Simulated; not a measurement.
Consider the ligand exchange at the Al–C bond: `O=[CH][Al]([OH])[SiH3]` + NH₃ → `[NH2][Al]([OH])[SiH3]` + `C=O`.

Isolated molecules relaxed with PBE0-D4/def2-TZVP; ΔE leaves out vibrations. CBS: MP2 limit from def2 TZ/QZ plus the TZ coupled-cluster correction, frozen cores. This one scheme is used for every species. DFT in def2-TZVPP. B3LYP here is the variant with VWN-RPA as its local correlation; programs differ in this. HSE06 is defined as in plane-wave codes. Each species was taken in one conformer, which may not be the lowest.

```json
{"level": "LDA (SPW92)", "ΔE (kcal/mol)": "-25.5", "difference from CCSD(T)/CBS": "1.1"}
{"level": "PBE-D4", "ΔE (kcal/mol)": "-24.2", "difference from CCSD(T)/CBS": "2.4"}
{"level": "r2SCAN-D4", "ΔE (kcal/mol)": "-27.0", "difference from CCSD(T)/CBS": "-0.4"}
{"level": "B97M-V", "ΔE (kcal/mol)": "-26.5", "difference from CCSD(T)/CBS": "0.1"}
{"level": "PBE0-D4", "ΔE (kcal/mol)": "-25.7", "difference from CCSD(T)/CBS": "0.9"}
{"level": "B3LYP-D4", "ΔE (kcal/mol)": "-26.2", "difference from CCSD(T)/CBS": "0.4"}
{"level": "r2SCANh-D4", "ΔE (kcal/mol)": "-27.3", "difference from CCSD(T)/CBS": "-0.7"}
{"level": "r2SCAN0-D4", "ΔE (kcal/mol)": "-27.6", "difference from CCSD(T)/CBS": "-1.0"}
{"level": "HSE06-D4", "ΔE (kcal/mol)": "-25.7", "difference from CCSD(T)/CBS": "0.9"}
{"level": "BHLYP-D4", "ΔE (kcal/mol)": "-27.7", "difference from CCSD(T)/CBS": "-1.1"}
{"level": "CAM-B3LYP-D4", "ΔE (kcal/mol)": "-27.1", "difference from CCSD(T)/CBS": "-0.5"}
{"level": "ωB97X-V", "ΔE (kcal/mol)": "-26.3", "difference from CCSD(T)/CBS": "0.3"}
{"level": "ωB97M-V", "ΔE (kcal/mol)": "-26.2", "difference from CCSD(T)/CBS": "0.4"}
{"level": "B2PLYP", "ΔE (kcal/mol)": "-27.0", "difference from CCSD(T)/CBS": "-0.4"}
{"level": "PBE-QIDH", "ΔE (kcal/mol)": "-27.3", "difference from CCSD(T)/CBS": "-0.7"}
{"level": "PBE", "ΔE (kcal/mol)": "-24.3", "difference from CCSD(T)/CBS": "2.3"}
{"level": "revPBE", "ΔE (kcal/mol)": "-23.9", "difference from CCSD(T)/CBS": "2.7"}
{"level": "BLYP", "ΔE (kcal/mol)": "-25.1", "difference from CCSD(T)/CBS": "1.5"}
{"level": "r2SCAN", "ΔE (kcal/mol)": "-27.0", "difference from CCSD(T)/CBS": "-0.4"}
{"level": "B3LYP", "ΔE (kcal/mol)": "-26.4", "difference from CCSD(T)/CBS": "0.2"}
{"level": "r2SCANh", "ΔE (kcal/mol)": "-27.3", "difference from CCSD(T)/CBS": "-0.7"}
{"level": "r2SCAN0", "ΔE (kcal/mol)": "-27.7", "difference from CCSD(T)/CBS": "-1.1"}
{"level": "HSE06", "ΔE (kcal/mol)": "-25.8", "difference from CCSD(T)/CBS": "0.8"}
{"level": "BHLYP", "ΔE (kcal/mol)": "-27.9", "difference from CCSD(T)/CBS": "-1.3"}
{"level": "CAM-B3LYP", "ΔE (kcal/mol)": "-27.2", "difference from CCSD(T)/CBS": "-0.6"}
{"level": "LC-ωPBE", "ΔE (kcal/mol)": "-26.9", "difference from CCSD(T)/CBS": "-0.3"}
{"level": "RPA@PBE/def2-TZVPP", "ΔE (kcal/mol)": "-25.7", "difference from CCSD(T)/CBS": "0.9"}
{"level": "MP2/def2-SVP", "ΔE (kcal/mol)": "-28.4", "difference from CCSD(T)/CBS": "-1.8"}
{"level": "CCSD/def2-SVP", "ΔE (kcal/mol)": "-27.8", "difference from CCSD(T)/CBS": "-1.2"}
{"level": "CCSD(T)/def2-SVP", "ΔE (kcal/mol)": "-27.3", "difference from CCSD(T)/CBS": "-0.7"}
{"level": "HF/def2-TZVPP", "ΔE (kcal/mol)": "-29.1", "difference from CCSD(T)/CBS": "-2.5"}
{"level": "MP2/def2-TZVPP", "ΔE (kcal/mol)": "-27.9", "difference from CCSD(T)/CBS": "-1.3"}
{"level": "SCS-MP2/def2-TZVPP", "ΔE (kcal/mol)": "-27.8", "difference from CCSD(T)/CBS": "-1.2"}
{"level": "CCSD/def2-TZVPP", "ΔE (kcal/mol)": "-27.3", "difference from CCSD(T)/CBS": "-0.7"}
{"level": "CCSD(T)/def2-TZVPP", "ΔE (kcal/mol)": "-26.8", "difference from CCSD(T)/CBS": "-0.2"}
{"level": "HF/def2-QZVPP", "ΔE (kcal/mol)": "-29.3", "difference from CCSD(T)/CBS": "-2.7"}
{"level": "MP2/def2-QZVPP", "ΔE (kcal/mol)": "-27.9", "difference from CCSD(T)/CBS": "-1.3"}
{"level": "SCS-MP2/def2-QZVPP", "ΔE (kcal/mol)": "-27.8", "difference from CCSD(T)/CBS": "-1.2"}
{"level": "HF/CBS(def2)", "ΔE (kcal/mol)": "-29.3", "difference from CCSD(T)/CBS": "-2.7"}
{"level": "MP2/CBS(def2)", "ΔE (kcal/mol)": "-27.8", "difference from CCSD(T)/CBS": "-1.2"}
{"level": "CCSD(T)/CBS", "ΔE (kcal/mol)": "-26.6", "difference from CCSD(T)/CBS": "0"}
```

Largest T1 diagnostic among the species: 0.016.

From PBE to PBE0 (25 % exact exchange), in def2-TZVPP and without D4, ΔE moves by −1.5 kcal/mol. In def2-TZVPP, CCSD(T) changes the Hartree–Fock value by +2.3 kcal/mol (the triples alone add +0.5 kcal/mol) and MP2 changes it by +1.2 kcal/mol.

CCSD(T)/CBS has its own doubt, a few kJ/mol and more with outer-core shells, so smaller differences from it don't rank the levels.

Wall times of runs on species here (4 to 10 atoms): HSE06-D4/def2-TZVPP single point, 0.45 s on 2 threads; BHLYP-D4/def2-TZVPP single point (4 runs), 0.35 to 4.2 s each on 2 to 4 threads; LC-wPBE/def2-TZVPP single point (3 runs), 0.75 to 3.6 s each on 2 to 4 threads; B97M-V/def2-TZVPP single point (4 runs), 1.1 to 13 s each on 2 to 4 threads; CCSD(T)/def2-QZVPP single point (2 runs), 7 to 10 s each on 2 threads; PBE0-D4/def2-TZVP vibrational analysis (4 runs), 4 s to 2.8 min each on 2 to 4 threads. They ran on AMD EPYC 7R13 or Arm Neoverse V1 (where recorded). Some hosts were shared, so the times are rough. The program was a development build.
